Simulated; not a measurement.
Results of a calculation; reference values are marked as such.
All-electron atom: Cm9+ in [Hg] 5f2 6p5 (not the ground configuration). Code: a radial shooting solver on a logarithmic mesh with Libxc functionals. Model: scalar-relativistic Kohn-Sham, r2SCAN, spin-polarised, spherical densities, finite nucleus; open shells are filled with parallel spins first (spin-orbit coupling, left out, can overturn this in heavy ions); meta-GGA in the generalised Kohn-Sham scheme; Fermi nuclear charge, rms radius 5.8153 fm.

Unscreened Slater integrals over Kohn-Sham orbitals (hartree). They are taken over the spin-up orbitals.

\begin{tabular}{lr}
integral & value \\ \hline
F0(5f,5f) & 0.90345 \\
F2(5f,5f) & 0.46627 \\
F4(5f,5f) & 0.31118 \\
F6(5f,5f) & 0.23105 \\
F0(5f,6p) & 0.71658 \\
F2(5f,6p) & 0.32048 \\
G2(5f,6p) & 0.17764 \\
G4(5f,6p) & 0.14038 \\
F0(5f,6s) & 0.78948 \\
G3(5f,6s) & 0.22787 \\
F0(5f,5d) & 1.0007 \\
F2(5f,5d) & 0.50252 \\
F4(5f,5d) & 0.33268 \\
G1(5f,5d) & 0.61411 \\
G3(5f,5d) & 0.38446 \\
G5(5f,5d) & 0.27645 \\
F0(6p,6p) & 0.63281 \\
F2(6p,6p) & 0.34996 \\
F0(6p,6s) & 0.67241 \\
G1(6p,6s) & 0.43086 \\
F0(6p,5d) & 0.75508 \\
F2(6p,5d) & 0.27733 \\
G1(6p,5d) & 0.081458 \\
G3(6p,5d) & 0.080696 \\
F0(6s,6s) & 0.72590 \\
F0(6s,5d) & 0.84318 \\
G2(6s,5d) & 0.14666 \\
F0(5d,5d) & 1.1435 \\
F2(5d,5d) & 0.60776 \\
F4(5d,5d) & 0.41608 \\
\end{tabular}

Derived for the open shells (J is the average intra-shell exchange parameter used in DFT+U). 5f: F4/F2 = 0.667, F6/F2 = 0.496, J = (286 F2 + 195 F4 + 250 F6)/6435 = 0.03913 hartree. 6p: J = F2/5 = 0.06999 hartree.

Timing: the calculation behind this needed 0.21 s on one thread (processor not recorded).
